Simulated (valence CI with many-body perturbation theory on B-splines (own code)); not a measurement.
# Forbidden lines of Bh26+

Calculated by configuration interaction combined with many-body perturbation theory (CI+MBPT): three valence electrons over a frozen Dirac-Fock core [Xe] 4f14 5d10, radial functions for each j: 8 s, 8 p, 9 d, 9 f, 6 g, 3 h, 2 i, with the one-electron correlation potential Σ1 (screened to all orders), the two-electron term Σ2, the three-electron term Σ3, Breit, model QED; selected single and double excitations, second order for the rest (own B-spline code, finite nucleus).

No measured spectrum was set against this ion. As an estimate, large intervals hold to a few tenths of a per cent, small ones and those within an open d or f shell to about a per cent. Core correlation moves these levels by up to 8100 cm⁻¹, and in measured spectra 5 to 20 % of such shifts remained as error; rates that hang on mixing are uncertain with them. The start configuration was taken from a lighter ion of the sequence.

Lines 1 to 50 of 76 in falling wavelength, among levels below 22.019 eV, chosen from the decays that carry over 1 % of a level's rate. Wavelengths and rates use the calculated energies. Electric multipoles are in the length gauge, E1 and E2 with the static RPA response of the core. Weak lines are less certain than strong ones. Lines between different terms over intervals too small for the method are left out, as are lines whose strength nearly cancels. Where a level lies close to another of its J and parity, the split of strength between their lines is uncertain. The highest levels of a list are the least certain.

Levels are named by their leading jj configuration (3d3/2^4 stands for four electrons in 3d with j = 3/2), which in mixed levels can hold well under half, so a name can repeat and another be missing. Letters in brackets count levels of one name in rising energy.

| λ vac (nm) | Upper | Lower | Type | A (s⁻¹) | Branch % |
| --- | --- | --- | --- | --- | --- |
| 1542 | (5f5/2^2 6s) J=5/2 | (5f5/2^2 6s) J=3/2 | M1 | 6.49e+00 | 92.5 |
| 1178 | (5f5/2^2 6s) J=9/2 | (5f5/2^2 6s) J=7/2 | M1 | 1.47e+01 | 80.7 |
| 801.3 | (5f5/2^2 5f7/2) J=15/2 | (5f5/2^2 5f7/2) J=13/2 | M1 | 2.22e+01 | 89.5 |
| 701.4 | (5f5/2 5f7/2^2) J=15/2 | (5f5/2 5f7/2^2) J=13/2 [a] | M1 | 2.10e+01 | 1.1 |
| 691.4 | (5f5/2^2 6s) J=3/2 | (5f5/2^2 6s) J=7/2 | E2 | 2.48e-03 | 100.0 |
| 605.1 | (5f5/2 5f7/2 6s) J=5/2 [b] | (5f5/2 5f7/2 6s) J=5/2 [a] | M1 | 3.72e+01 | 1.3 |
| 487.4 | (5f5/2^2 5f7/2) J=13/2 | (5f5/2^2 5f7/2) J=11/2 [a] | M1 | 1.85e+02 | 79.2 |
| 477.3 | (5f5/2^2 6s) J=5/2 | (5f5/2^2 6s) J=7/2 | M1 | 3.99e-01 | 5.7 |
| 411.0 | (5f5/2 5f7/2 6s) J=13/2 | (5f5/2 5f7/2 6s) J=11/2 [a] | M1 | 2.63e+02 | 66.5 |
| 401.7 | (5f5/2 5f7/2^2) J=17/2 | (5f5/2 5f7/2^2) J=15/2 | M1 | 9.22e+01 | 8.6 |
| 328.1 | (5f5/2 5f7/2 6s) J=11/2 [b] | (5f5/2 5f7/2 6s) J=9/2 [a] | M1 | 6.35e+01 | 1.7 |
| 297.6 | (5f5/2 5f7/2 6s) J=7/2 [a] | (5f5/2^2 6s) J=5/2 | M1 | 7.33e+02 | 14.7 |
| 296.9 | (5f5/2 5f7/2^2) J=13/2 [a] | (5f5/2^2 5f7/2) J=13/2 | M1 | 3.10e+02 | 7.2 |
| 284.7 | (5f7/2^2 6s) J=11/2 | (5f5/2 5f7/2 6s) J=11/2 [b] | M1 | 2.84e+02 | 1.0 |
| 283.3 | (5f5/2^2 5f7/2) J=7/2 [c] | (5f5/2^3) J=5/2 | M1 | 1.14e+03 | 7.3 |
| 282.0 | (5f5/2 5f7/2^2) J=15/2 | (5f5/2^2 5f7/2) J=15/2 | M1 | 6.97e+02 | 35.0 |
| 281.7 | (5f7/2^2 6s) J=13/2 | (5f5/2 5f7/2 6s) J=13/2 | M1 | 3.31e+02 | 4.0 |
| 251.3 | (5f5/2^2 5f7/2) J=5/2 [a] | (5f5/2^3) J=3/2 | M1 | 1.10e+03 | 9.5 |
| 249.6 | (5f5/2^2 5f7/2) J=3/2 [a] | (5f5/2^3) J=3/2 | M1 | 1.02e+03 | 23.9 |
| 244.2 | (5f5/2 5f7/2 6s) J=11/2 [a] | (5f5/2^2 6s) J=9/2 | M1 | 1.89e+03 | 90.3 |
| 243.8 | (5f7/2^2 6s) J=9/2 | (5f5/2 5f7/2 6s) J=7/2 [b] | M1 | 5.09e+02 | 3.0 |
| 242.4 | (5f5/2 5f7/2^2) J=9/2 [a] | (5f5/2^2 5f7/2) J=7/2 [b] | M1 | 5.05e+02 | 1.9 |
| 239.2 | (5f5/2^2 5f7/2) J=11/2 [a] | (5f5/2^3) J=9/2 | M1 | 2.31e+03 | 96.4 |
| 236.4 | (5f5/2^2 5f7/2) J=5/2 [b] | (5f5/2^3) J=5/2 | M1 | 5.89e+02 | 6.9 |
| 233.2 | (5f5/2 5f7/2^2) J=9/2 [a] | (5f5/2^2 5f7/2) J=7/2 [a] | M1 | 2.80e+02 | 1.0 |
| 229.8 | (5f5/2 5f7/2 6s) J=1/2 | (5f5/2^2 6s) J=1/2 | M1 | 6.48e+02 | 1.2 |
| 228.9 | (5f5/2 5f7/2^2) J=11/2 [b] | (5f5/2^2 5f7/2) J=11/2 [b] | M1 | 1.00e+03 | 1.1 |
| 226.6 | (5f7/2^3) J=15/2 | (5f5/2 5f7/2^2) J=15/2 | M1 | 1.10e+03 | 8.1 |
| 226.5 | (5f5/2 5f7/2 6s) J=9/2 [a] | (5f5/2^2 6s) J=9/2 | M1 | 8.96e+01 | 5.1 |
| 220.4 | (5f7/2^2 6s) J=9/2 | (5f5/2 5f7/2 6s) J=9/2 [b] | M1 | 7.55e+02 | 4.5 |
| 219.8 | (5f5/2 5f7/2 6s) J=7/2 [b] | (5f5/2^2 6s) J=5/2 | M1 | 4.44e+02 | 1.4 |
| 213.0 | (5f5/2 5f7/2^2) J=7/2 [a] | (5f5/2^2 5f7/2) J=5/2 [a] | M1 | 2.06e+03 | 2.2 |
| 210.7 | (5f5/2 5f7/2^2) J=13/2 [b] | (5f5/2^2 5f7/2) J=11/2 [b] | M1 | 4.43e+02 | 1.4 |
| 209.7 | (5f5/2 5f7/2^2) J=9/2 [b] | (5f5/2^2 5f7/2) J=7/2 [c] | M1 | 1.39e+03 | 1.6 |
| 208.6 | (5f5/2 5f7/2^2) J=15/2 | (5f5/2^2 5f7/2) J=13/2 | M1 | 1.06e+03 | 53.2 |
| 205.4 | (5f5/2^2 5f7/2) J=7/2 [a] | (5f5/2 6s^2) J=5/2 | M1 | 6.59e+02 | 6.1 |
| 204.4 | (5f5/2 5f7/2 6s) J=5/2 [a] | (5f5/2^2 6s) J=3/2 | M1 | 1.39e+03 | 13.6 |
| 201.3 | (5f5/2 5f7/2^2) J=11/2 [a] | (5f5/2^2 5f7/2) J=13/2 | M1 | 1.76e+02 | 2.0 |
| 199.2 | (5f7/2^2 6s) J=5/2 | (5f5/2 5f7/2 6s) J=5/2 [b] | M1 | 1.60e+03 | 1.9 |
| 198.8 | (5f5/2^2 5f7/2) J=7/2 [b] | (5f5/2 6s^2) J=5/2 | M1 | 8.68e+02 | 9.0 |
| 197.7 | (5f5/2 5f7/2^2) J=3/2 [a] | (5f5/2^2 5f7/2) J=3/2 [a] | M1 | 2.49e+03 | 5.3 |
| 197.4 | (5f7/2^3) J=3/2 | (5f5/2 5f7/2^2) J=5/2 [a] | M1 | 1.50e+03 | 1.4 |
| 194.4 | (5f7/2^2 6s) J=7/2 | (5f5/2 5f7/2 6s) J=7/2 [b] | M1 | 6.41e+02 | 1.2 |
| 193.0 | (5f5/2 5f7/2^2) J=9/2 [a] | (5f5/2^2 5f7/2) J=9/2 [a] | M1 | 2.08e+03 | 7.8 |
| 190.0 | (5f5/2 5f7/2 6s) J=9/2 [a] | (5f5/2^2 6s) J=7/2 | M1 | 1.60e+03 | 90.5 |
| 189.0 | (5f7/2^2 6s) J=9/2 | (5f5/2 5f7/2 6s) J=7/2 [a] | M1 | 8.91e+02 | 5.3 |
| 186.6 | (5f5/2 5f7/2 6s) J=9/2 [b] | (5f5/2^2 6s) J=9/2 | M1 | 6.21e+02 | 3.6 |
| 184.5 | (5f5/2 5f7/2^2) J=13/2 [a] | (5f5/2^2 5f7/2) J=11/2 [a] | M1 | 3.53e+03 | 82.4 |
| 183.5 | (5f7/2^2 6s) J=7/2 | (5f5/2 5f7/2 6s) J=5/2 [a] | M1 | 1.39e+03 | 2.6 |
| 183.3 | (5f5/2 5f7/2 6s) J=7/2 [a] | (5f5/2^2 6s) J=7/2 | M1 | 2.44e+02 | 4.9 |

The run behind this needed 3.4 min on one thread of Intel Xeon Platinum 8375C (Ice Lake). The host was shared with other jobs, which can slow a run.
